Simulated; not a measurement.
Relaxation of a periodic cell of 26 atoms, H17O8F (contents 8 H2O + 1 HF, density as packed 0.99 g/cm³ with natural masses), to a largest force component of 0.3 eV/Å in at most 15 steps.

Theory: DFT PBEsol, scalar-relativistic, plane waves, PAW. Settings: accuracy low, cutoff 420 eV, k mesh 1x1x1, fermi-dirac smearing 0.02 eV, no spin polarisation.

```xyz
26
Lattice="6.4951 0.0000 0.0000 0.0000 6.4951 0.0000 0.0000 0.0000 6.4951" Properties=species:S:1:pos:R:3
O 4.595 0.103 1.801
H 4.125 0.687 1.188
H 5.358 -0.206 1.290
O 2.963 2.508 2.611
H 3.565 2.911 1.968
H 3.231 2.893 3.457
O 2.918 0.736 4.950
H 2.186 1.344 5.133
H 3.603 1.304 4.567
O 0.391 2.354 0.977
H 0.533 3.232 0.594
H 0.490 1.752 0.225
O 5.958 4.548 3.305
H 6.699 3.933 3.199
H 5.490 4.217 4.086
O 0.362 1.556 4.003
H -0.446 1.731 4.507
H 0.138 0.785 3.461
O 0.047 5.739 6.138
H -0.073 6.502 5.554
H 0.176 4.996 5.531
O 3.110 4.939 4.392
H 2.320 5.321 3.982
H 3.820 5.138 3.764
F 4.972 1.133 6.062
H 4.457 1.911 6.020
```

Question: Where does it end, and by what steps?

Answer: It did not converge within its limit. Limits of this set-up: coarse k mesh, low accuracy level. After 14 steps the energy has fallen by 5.641 eV; H12 moved furthest, 1.62 Å.

| step | energy less start (eV) | largest force component (eV/Å) | accepted |
| --- | --- | --- | --- |
| 0 | 0.0000 | 1.900 | yes |
| 1 | -0.9276 | 1.177 | yes |
| 2 | -1.6758 | 2.112 | yes |
| 3 | -2.5497 | 2.317 | yes |
| 4 | -3.1285 | 1.479 | yes |
| 5 | -3.5686 | 1.429 | yes |
| 6 | -4.0139 | 1.352 | yes |
| 7 | -4.2729 | 1.291 | yes |
| 8 | -4.5204 | 0.905 | yes |
| 9 | -4.7831 | 0.538 | yes |
| 10 | -5.0199 | 0.532 | yes |
| 11 | -5.1848 | 1.628 | yes |
| 12 | -5.3791 | 0.957 | yes |
| 13 | -5.5278 | 0.602 | yes |
| 14 | -5.6406 | 0.440 | yes |

```xyz
26
Lattice="6.4951 0.0000 0.0000 0.0000 6.4951 0.0000 0.0000 0.0000 6.4951" Properties=species:S:1:pos:R:3
O 5.220 -0.085 1.732
H 4.743 0.571 1.158
H 5.662 -0.681 1.064
O 3.469 2.552 2.703
H 3.407 2.399 1.737
H 3.388 3.531 2.888
O 2.921 1.071 4.671
H 1.918 1.102 4.753
H 3.146 1.663 3.841
O 0.276 3.131 1.575
H 0.376 3.906 0.966
H -0.466 2.622 1.197
O 6.001 3.661 4.147
H 6.381 3.528 3.225
H 5.124 4.099 3.971
O 0.268 1.000 4.673
H -0.172 1.903 4.741
H -0.032 0.671 3.798
O 0.113 5.161 6.237
H 0.249 6.052 5.833
H -0.066 4.578 5.428
O 3.765 5.077 3.423
H 3.347 5.752 4.003
H 4.259 5.615 2.714
F 4.146 1.748 6.600
H 3.542 1.442 5.682
```

The run took 34 s on 1 thread of Arm Neoverse V1, with other jobs on the host, peak memory 0.34 GiB.
